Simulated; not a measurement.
# Nudged elastic band run: C3H13AlSi

input.yaml

```yaml
crystal:
  periodic: [false, false, false]
  atoms:
    - { symbol: Al, position_ang: [0.089407, -0.367149, 0.144942] }
    - { symbol: H, position_ang: [-0.011752, -1.142922, 1.558365] }
    - { symbol: C, position_ang: [1.817308, -0.187902, -0.754606] }
    - { symbol: H, position_ang: [2.128789, -1.158666, -1.189712] }
    - { symbol: H, position_ang: [1.781387, 0.538059, -1.58947] }
    - { symbol: H, position_ang: [2.62873, 0.116921, -0.067252] }
    - { symbol: C, position_ang: [-1.564498, 0.010287, -0.864643] }
    - { symbol: H, position_ang: [-2.148675, -0.935508, -0.861145] }
    - { symbol: H, position_ang: [-2.224212, 0.72601, -0.327518] }
    - { symbol: C, position_ang: [-1.325139, 0.470271, -2.294648] }
    - { symbol: H, position_ang: [-2.264373, 0.633768, -2.86059] }
    - { symbol: H, position_ang: [-0.760357, 1.425058, -2.332537] }
    - { symbol: H, position_ang: [-0.724738, -0.263539, -2.86713] }
    - { symbol: Si, position_ang: [-0.183358, 2.563101, 0.781663] }
    - { symbol: H, position_ang: [0.737742, 3.564266, 1.409039] }
    - { symbol: H, position_ang: [-0.00593, 2.538267, -0.703894] }
    - { symbol: H, position_ang: [-1.6067, 2.819214, 1.162487] }
    - { symbol: H, position_ang: [0.204469, 1.220664, 1.38805] }
basis:
  gaussian: { orbitals: "6-31G*" }
hamiltonian:
  xc: lda
neb:
  order_check: false
  images: 7
  f_tol: 0.03
  max_iterations: 60
  final_atoms:
    - { symbol: Al, position_ang: [0.08238642, 0.71960267, -0.30463848] }
    - { symbol: H, position_ang: [-0.09875004, -0.5610714, 1.4607918] }
    - { symbol: C, position_ang: [1.80640634, -0.07709049, -0.77398528] }
    - { symbol: H, position_ang: [1.73308995, -1.16570292, -0.95638271] }
    - { symbol: H, position_ang: [2.19263584, 0.37812411, -1.70687908] }
    - { symbol: H, position_ang: [2.58004123, 0.09024252, -0.00206285] }
    - { symbol: C, position_ang: [-1.57614813, -0.04279594, -1.03253729] }
    - { symbol: H, position_ang: [-1.63686311, -1.11859357, -0.76692941] }
    - { symbol: H, position_ang: [-2.47200711, 0.4325664, -0.58784717] }
    - { symbol: C, position_ang: [-1.59578946, 0.10828747, -2.55180918] }
    - { symbol: H, position_ang: [-2.4890693, -0.35596477, -3.01524643] }
    - { symbol: H, position_ang: [-1.59711224, 1.17139605, -2.86345608] }
    - { symbol: H, position_ang: [-0.7122708, -0.36267495, -3.02657959] }
    - { symbol: Si, position_ang: [0.0882809, 2.89864626, 0.82447179] }
    - { symbol: H, position_ang: [0.94954768, 2.91942732, 2.06607231] }
    - { symbol: H, position_ang: [0.64087053, 3.9943871, -0.05418749] }
    - { symbol: H, position_ang: [-1.27025276, 3.37809211, 1.27155054] }
    - { symbol: H, position_ang: [-0.05689594, 0.16332204, 1.75105561] }
  initial_path:
    images:
      - { positions_ang: [[0.089407, -0.367149, 0.144942], [-0.011752, -1.142922, 1.558365], [1.817308, -0.187902, -0.754606], [2.128789, -1.158666, -1.189712], [1.781387, 0.538059, -1.58947], [2.62873, 0.116921, -0.067252], [-1.564498, 0.010287, -0.864643], [-2.148675, -0.935508, -0.861145], [-2.224212, 0.72601, -0.327518], [-1.325139, 0.470271, -2.294648], [-2.264373, 0.633768, -2.86059], [-0.760357, 1.425058, -2.332537], [-0.724738, -0.263539, -2.86713], [-0.183358, 2.563101, 0.781663], [0.737742, 3.564266, 1.409039], [-0.00593, 2.538267, -0.703894], [-1.6067, 2.819214, 1.162487], [0.204469, 1.220664, 1.38805]] }
      - { positions_ang: [[0.06706864, -0.27940438, 0.10360475], [-0.01219998, -0.87596346, 1.64093266], [1.79122923, -0.13494986, -0.81407034], [2.10908356, -1.12266347, -1.19038423], [1.73115469, 0.54380192, -1.68078267], [2.59034, 0.22465558, -0.14513088], [-1.59808879, 0.00884539, -0.90282305], [-2.17530006, -0.93557465, -0.85111633], [-2.2457598, 0.76224106, -0.4179951], [-1.34696784, 0.38313148, -2.34737479], [-2.27917438, 0.43887839, -2.91553782], [-0.84962241, 1.35993032, -2.43567944], [-0.69032877, -0.33965799, -2.84522064], [-0.11329242, 2.53267375, 0.806908], [0.7191547, 3.28422047, 1.61386261], [0.22881854, 2.71661531, -0.5274584], [-1.51790296, 2.86433471, 1.10233651], [0.15988805, 1.13908543, 1.53733015]] }
      - { positions_ang: [[0.04473028, -0.19165976, 0.0622675], [-0.01264796, -0.60900492, 1.72350033], [1.76515046, -0.08199772, -0.87353469], [2.08937812, -1.08666094, -1.19105647], [1.68092237, 0.54954485, -1.77209534], [2.55194999, 0.33239016, -0.22300975], [-1.63167958, 0.00740378, -0.9410031], [-2.20192512, -0.9356413, -0.84108766], [-2.26730761, 0.79847211, -0.5084722], [-1.36879667, 0.29599196, -2.40010158], [-2.29397576, 0.24398878, -2.97048564], [-0.93888782, 1.29480264, -2.53882188], [-0.65591955, -0.41577697, -2.82331128], [-0.04322683, 2.50224651, 0.832153], [0.7005674, 3.00417494, 1.81868621], [0.46356709, 2.89496362, -0.35102281], [-1.42910592, 2.90945542, 1.04218603], [0.11530711, 1.05750685, 1.68661031]] }
      - { positions_ang: [[0.02239192, -0.10391514, 0.02093025], [-0.01309594, -0.34204639, 1.80606799], [1.73907169, -0.02904558, -0.93299903], [2.06967267, -1.0506584, -1.1917287], [1.63069006, 0.55528777, -1.863408], [2.51355999, 0.44012475, -0.30088863], [-1.66527036, 0.00596216, -0.97918315], [-2.22855018, -0.93570795, -0.83105899], [-2.28885541, 0.83470317, -0.5989493], [-1.39062551, 0.20885243, -2.45282837], [-2.30877714, 0.04909917, -3.02543346], [-1.02815323, 1.22967496, -2.64196432], [-0.62151032, -0.49189596, -2.80140192], [0.02683875, 2.47181926, 0.857398], [0.6819801, 2.7241294, 2.02350982], [0.69831563, 3.07331192, -0.17458721], [-1.34030888, 2.95457613, 0.98203554], [0.07072616, 0.97592828, 1.83589046]] }
      - { positions_ang: [[5.356e-05, -0.01617051, -0.020407], [-0.01354393, -0.07508785, 1.88863566], [1.71299292, 0.02390656, -0.99246337], [2.04996723, -1.01465587, -1.19240093], [1.58045775, 0.56103069, -1.95472067], [2.47516998, 0.54785933, -0.3787675], [-1.69886115, 0.00452055, -1.0173632], [-2.25517524, -0.9357746, -0.82103032], [-2.31040321, 0.87093422, -0.68942639], [-1.41245435, 0.12171291, -2.50555516], [-2.32357852, -0.14579044, -3.08038128], [-1.11741863, 1.16454728, -2.74510676], [-0.58710109, -0.56801494, -2.77949256], [0.09690433, 2.44139201, 0.882643], [0.66339279, 2.44408387, 2.22833342], [0.93306418, 3.25166023, 0.00184839], [-1.25151185, 2.99969684, 0.92188506], [0.02614522, 0.8943497, 1.98517061]] }
      - { positions_ang: [[0.02063678, 0.16777278, -0.09146487], [-0.03484545, -0.19658374, 1.78167469], [1.73634627, -0.0013427, -0.93784385], [1.97074791, -1.05241763, -1.13339638], [1.73350227, 0.51530405, -1.89276027], [2.5013878, 0.43345513, -0.28459134], [-1.6681829, -0.00730857, -1.02115672], [-2.10059721, -0.98147934, -0.80750509], [-2.35080419, 0.76134227, -0.66403159], [-1.45828813, 0.11835655, -2.51711866], [-2.36495121, -0.19833402, -3.06409756], [-1.23734203, 1.16625948, -2.77469409], [-0.61839352, -0.51667994, -2.84126432], [0.09474848, 2.55570557, 0.8681002], [0.73493152, 2.56291973, 2.18776815], [0.86001576, 3.43734195, -0.01216058], [-1.25619707, 3.09429566, 1.00930143], [0.00538493, 0.71159279, 1.92664186]] }
      - { positions_ang: [[0.04121999, 0.35171608, -0.16252274], [-0.05614698, -0.31807963, 1.67471373], [1.75969963, -0.02659196, -0.88322433], [1.89152859, -1.09017939, -1.07439182], [1.88654679, 0.4695774, -1.83079987], [2.52760561, 0.31905092, -0.19041518], [-1.63750464, -0.01913769, -1.02495024], [-1.94601918, -1.02718409, -0.79397986], [-2.39120516, 0.65175031, -0.63863678], [-1.50412191, 0.11500019, -2.52868217], [-2.40632391, -0.25087761, -3.04781385], [-1.35726544, 1.16797167, -2.80428142], [-0.64968595, -0.46534495, -2.90303608], [0.09259262, 2.67001913, 0.85355739], [0.80647024, 2.6817556, 2.14720287], [0.78696735, 3.62302367, -0.02616955], [-1.2608823, 3.18889448, 1.0967178], [-0.01537536, 0.52883587, 1.86811311]] }
      - { positions_ang: [[0.0618032, 0.53565937, -0.23358061], [-0.07744851, -0.43957551, 1.56775276], [1.78305298, -0.05184122, -0.8286048], [1.81230927, -1.12794116, -1.01538727], [2.03959131, 0.42385075, -1.76883948], [2.55382342, 0.20464672, -0.09623901], [-1.60682639, -0.03096682, -1.02874377], [-1.79144115, -1.07288883, -0.78045464], [-2.43160613, 0.54215836, -0.61324197], [-1.54995568, 0.11164383, -2.54024568], [-2.4476966, -0.30342119, -3.03153014], [-1.47718884, 1.16968386, -2.83386875], [-0.68097837, -0.41400995, -2.96480783], [0.09043676, 2.78433269, 0.83901459], [0.87800896, 2.80059146, 2.10663759], [0.71391894, 3.80870539, -0.04017852], [-1.26556753, 3.2834933, 1.18413417], [-0.03613565, 0.34607895, 1.80958436]] }
      - { positions_ang: [[0.08238642, 0.71960267, -0.30463848], [-0.09875004, -0.5610714, 1.4607918], [1.80640634, -0.07709049, -0.77398528], [1.73308995, -1.16570292, -0.95638271], [2.19263584, 0.37812411, -1.70687908], [2.58004123, 0.09024252, -0.00206285], [-1.57614813, -0.04279594, -1.03253729], [-1.63686311, -1.11859357, -0.76692941], [-2.47200711, 0.4325664, -0.58784717], [-1.59578946, 0.10828747, -2.55180918], [-2.4890693, -0.35596477, -3.01524643], [-1.59711224, 1.17139605, -2.86345608], [-0.7122708, -0.36267495, -3.02657959], [0.0882809, 2.89864626, 0.82447179], [0.94954768, 2.91942732, 2.06607231], [0.64087053, 3.9943871, -0.05418749], [-1.27025276, 3.37809211, 1.27155054], [-0.05689594, 0.16332204, 1.75105561]] }
```

Run as:

```bash
$ dft run input.yaml --threads 2 --pin off --max-ram 3072MiB --backend cpu --events-out ev --progress --plain --runs-dir out
```

Output, in part (warnings, iteration lines, the closing report on the highest movable image, with atoms numbered from 0):

```
NEB end point (image 0): max|allowed force component| = 1.966e-2 eV/Å (the criterion of neb.relax_end_points is 1.000e-2)
NEB end point (image 8): max|allowed force component| = 1.964e-2 eV/Å (the criterion of neb.relax_end_points is 1.000e-2)
NEB iter   1: max|band force component| = 3.296e0 eV/Å  barrier→ = 2.0262 eV  barrier← = 1.8336 eV  Δτ_max = 0.2000 Å  (257 SCF iters)
NEB iter   2: max|band force component| = 1.721e0 eV/Å  barrier→ = 1.2595 eV  barrier← = 1.0670 eV  Δτ_max = 0.2000 Å  (200 SCF iters)
NEB iter   3: max|band force component| = 7.504e-1 eV/Å  barrier→ = 0.9140 eV  barrier← = 0.7214 eV  Δτ_max = 0.2000 Å  (198 SCF iters)
NEB iter   4: max|band force component| = 4.499e-1 eV/Å  barrier→ = 0.8825 eV  barrier← = 0.6900 eV  CI = image 4  Δτ_max = 0.1626 Å  (193 SCF iters)
NEB iter   5: max|band force component| = 3.892e-1 eV/Å  barrier→ = 0.8459 eV  barrier← = 0.6533 eV  CI = image 4  Δτ_max = 0.1307 Å  (194 SCF iters)
NEB iter   6: max|band force component| = 2.214e-1 eV/Å  barrier→ = 0.8206 eV  barrier← = 0.6281 eV  CI = image 4  Δτ_max = 0.1259 Å  (196 SCF iters)
NEB iter   7: max|band force component| = 2.026e-1 eV/Å  barrier→ = 0.8078 eV  barrier← = 0.6153 eV  CI = image 4  Δτ_max = 0.1986 Å  (194 SCF iters)
NEB iter   8: max|band force component| = 2.465e-1 eV/Å  barrier→ = 0.7979 eV  barrier← = 0.6054 eV  CI = image 4  Δτ_max = 0.1003 Å  (190 SCF iters)
NEB iter   9: max|band force component| = 1.217e-1 eV/Å  barrier→ = 0.7859 eV  barrier← = 0.5934 eV  CI = image 4  Δτ_max = 0.0901 Å  (192 SCF iters)
NEB iter  10: max|band force component| = 9.670e-2 eV/Å  barrier→ = 0.7777 eV  barrier← = 0.5852 eV  CI = image 4  Δτ_max = 0.1348 Å  (191 SCF iters)
NEB iter  11: max|band force component| = 6.402e-2 eV/Å  barrier→ = 0.7729 eV  barrier← = 0.5804 eV  CI = image 4  Δτ_max = 0.1551 Å  (191 SCF iters)
NEB iter  12: max|band force component| = 5.887e-2 eV/Å  barrier→ = 0.7656 eV  barrier← = 0.5731 eV  CI = image 4  Δτ_max = 0.0777 Å  (191 SCF iters)
NEB iter  13: max|band force component| = 3.792e-2 eV/Å  barrier→ = 0.7614 eV  barrier← = 0.5689 eV  CI = image 4  Δτ_max = 0.0779 Å  (198 SCF iters)
NEB iter  14: max|band force component| = 4.131e-2 eV/Å  barrier→ = 0.7580 eV  barrier← = 0.5655 eV  CI = image 4  Δτ_max = 0.0390 Å  (196 SCF iters)
NEB iter  15: max|band force component| = 3.427e-2 eV/Å  barrier→ = 0.7564 eV  barrier← = 0.5639 eV  CI = image 4  Δτ_max = 0.0390 Å  (192 SCF iters)
NEB iter  16: max|band force component| = 2.808e-2 eV/Å  barrier→ = 0.7550 eV  barrier← = 0.5625 eV  CI = image 4  Δτ_max = 0.0390 Å  (190 SCF iters)
NEB iter  17: max|band force component| = 2.507e-2 eV/Å  barrier→ = 0.7537 eV  barrier← = 0.5612 eV  CI = image 4  Δτ_max = 0.0778 Å  (29 SCF iters)
NEB iter  18: max|band force component| = 9.848e-2 eV/Å  barrier→ = 0.7519 eV  barrier← = 0.5594 eV  CI = image 4  Δτ_max = 0.1574 Å  (28 SCF iters)
NEB iter  19: max|band force component| = 7.382e-2 eV/Å  barrier→ = 0.7517 eV  barrier← = 0.5591 eV  CI = image 4  Δτ_max = 0.0792 Å  (192 SCF iters)
NEB iter  20: max|band force component| = 1.059e-1 eV/Å  barrier→ = 0.7549 eV  barrier← = 0.5624 eV  CI = image 4  Δτ_max = 0.0327 Å  (194 SCF iters)
NEB iter  21: max|band force component| = 3.868e-2 eV/Å  barrier→ = 0.7513 eV  barrier← = 0.5587 eV  CI = image 4  Δτ_max = 0.0385 Å  (182 SCF iters)
NEB iter  22: max|band force component| = 1.605e-2 eV/Å  barrier→ = 0.7510 eV  barrier← = 0.5585 eV  CI = image 4  Δτ_max = 0.0000 Å  (384 SCF iters)
Total energy: -17701.90948637 eV, -650.5331748390 hartree
Atom 0 at     0.145263     0.011511    -0.114355 Å, force    -0.004303    -0.001015    -0.001847 eV/Å
Atom 1 at    -0.109656    -0.313322     1.572859 Å, force    -0.000031    -0.008053     0.000785 eV/Å
Atom 2 at     2.030469    -0.277500    -0.515474 Å, force    -0.001211     0.003248     0.000858 eV/Å
Atom 3 at     2.250405    -1.349153    -0.673156 Å, force    -0.001022    -0.000473     0.000277 eV/Å
Atom 4 at     2.340557     0.265341    -1.426530 Å, force     0.000398    -0.000250     0.000481 eV/Å
Atom 5 at     2.664991     0.075043     0.317969 Å, force     0.000186     0.000166    -0.000563 eV/Å
Atom 6 at    -1.557137    -0.228941    -1.057693 Å, force     0.002591     0.009412    -0.001214 eV/Å
Atom 7 at    -1.678815    -1.303400    -1.302467 Å, force     0.001021    -0.003960     0.002268 eV/Å
Atom 8 at    -2.373009     0.005956    -0.344692 Å, force    -0.000037    -0.000876     0.000429 eV/Å
Atom 9 at    -1.683829     0.617888    -2.317227 Å, force     0.001420    -0.000004     0.001289 eV/Å
Atom 10 at    -2.651600     0.460740    -2.833237 Å, force     0.000783    -0.002333     0.000911 eV/Å
Atom 11 at    -1.606475     1.700199    -2.096242 Å, force    -0.000764    -0.001328    -0.000200 eV/Å
Atom 12 at    -0.889318     0.388696    -3.053627 Å, force    -0.000245     0.000157    -0.000793 eV/Å
Atom 13 at    -0.033758     2.510384     0.571660 Å, force     0.001206    -0.002264    -0.003249 eV/Å
Atom 14 at     1.032072     3.165170     1.406572 Å, force     0.001501    -0.001364    -0.001084 eV/Å
Atom 15 at     0.143073     3.025191    -0.838562 Å, force    -0.001544     0.006370     0.001910 eV/Å
Atom 16 at    -1.371570     3.014499     1.040782 Å, force     0.001097     0.001910    -0.002621 eV/Å
Atom 17 at    -0.083563     0.801897     1.394822 Å, force    -0.001046     0.000657     0.002363 eV/Å
Dipole moment:     0.021713    -0.169348    -0.075538 e Å
```

It converged. The band force fell under the threshold earlier too, but the program's further tests of the path sent the band on. A structure lower than the last end lies on the path between it and the top, so the climb from that side starts below the end, which may itself be a saddle point or a shallow side well. A vibrational analysis at the climbing image gives one clearly imaginary mode, 862i cm⁻¹: a first-order saddle point. The orbitals stay closed-shell, which can raise the energy where a bond breaks towards radicals; this wasn't checked here.

Final band (atoms are numbered from 1 in the order of the input):

```json
{"image": "0", "path coordinate (Å)": "0.00", "energy (eV)": "0.00", "Al1–H2 (Å)": "1.62", "Si14–H18 (Å)": "1.52", "Al1–Si14 (Å)": "3.01"}
{"image": "1", "path coordinate (Å)": "0.80", "energy (eV)": "0.01", "Al1–H2 (Å)": "1.62", "Si14–H18 (Å)": "1.52", "Al1–Si14 (Å)": "3.01"}
{"image": "2", "path coordinate (Å)": "1.60", "energy (eV)": "0.03", "Al1–H2 (Å)": "1.62", "Si14–H18 (Å)": "1.52", "Al1–Si14 (Å)": "3.04"}
{"image": "3", "path coordinate (Å)": "2.39", "energy (eV)": "0.13", "Al1–H2 (Å)": "1.62", "Si14–H18 (Å)": "1.54", "Al1–Si14 (Å)": "2.96"}
{"image": "4", "path coordinate (Å)": "3.19", "energy (eV)": "0.75", "Al1–H2 (Å)": "1.74", "Si14–H18 (Å)": "1.90", "Al1–Si14 (Å)": "2.60"}
{"image": "5", "path coordinate (Å)": "4.14", "energy (eV)": "0.23", "Al1–H2 (Å)": "2.13", "Si14–H18 (Å)": "2.67", "Al1–Si14 (Å)": "2.44"}
{"image": "6", "path coordinate (Å)": "5.08", "energy (eV)": "0.18", "Al1–H2 (Å)": "2.18", "Si14–H18 (Å)": "2.93", "Al1–Si14 (Å)": "2.45"}
{"image": "7", "path coordinate (Å)": "6.03", "energy (eV)": "0.19", "Al1–H2 (Å)": "2.18", "Si14–H18 (Å)": "2.92", "Al1–Si14 (Å)": "2.45"}
{"image": "8", "path coordinate (Å)": "6.97", "energy (eV)": "0.19", "Al1–H2 (Å)": "2.19", "Si14–H18 (Å)": "2.89", "Al1–Si14 (Å)": "2.45"}
```

The run took 9.6 min on 2 threads of Intel(R) Xeon(R) Processor @ 2.50GHz (Skylake/Cascade Lake) (shared host), peak memory 0.18 GiB.
